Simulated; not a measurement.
Results of a calculation; reference values are marked as such.
Bh+, configuration [Rn] 5f14 6d4 7s2. Code: a radial shooting solver on a logarithmic mesh with Libxc functionals. Model: scalar-relativistic Kohn-Sham, PBEsol, spin-polarised, spherical densities, finite nucleus; open shells are filled with parallel spins first (spin-orbit coupling, left out, can overturn this in heavy ions); Fermi nuclear charge, rms radius 5.97 fm (estimated from 0.836 A^(1/3) + 0.57 fm).

Unscreened Slater integrals over Kohn-Sham orbitals (cm^-1). They are taken over the spin-up orbitals.

F0(6d,6d): 97929
F2(6d,6d): 51640
F4(6d,6d): 34267
F0(6d,7s): 82747
G2(6d,7s): 31334
F0(6d,5f): 123550
F2(6d,5f): 35445
F4(6d,5f): 17496
G1(6d,5f): 13789
G3(6d,5f): 11614
G5(6d,5f): 9135.2
F0(6d,6p): 114770
F2(6d,6p): 54343
G1(6d,6p): 59474
G3(6d,6p): 37265
F0(7s,7s): 74668
F0(7s,5f): 94979
G3(7s,5f): 4401.6
F0(7s,6p): 90527
G1(7s,6p): 10521
F0(5f,5f): 238710
F2(5f,5f): 120430
F4(5f,5f): 79662
F6(5f,5f): 58932
F0(5f,6p): 173170
F2(5f,6p): 71120
G2(5f,6p): 38111
G4(5f,6p): 29472
F0(6p,6p): 148400
F2(6p,6p): 81270

Derived for the open shells (J is the average intra-shell exchange parameter used in DFT+U). 6d: Racah B = F2/49 - 5 F4/441 = 665.4 cm^-1, C = 35 F4/441 = 2720 cm^-1, C/B = 4.09, F4/F2 = 0.664, J = (F2 + F4)/14 = 6136 cm^-1.

Cost: the run behind this took 0.35 s of wall time on one thread (processor not recorded).
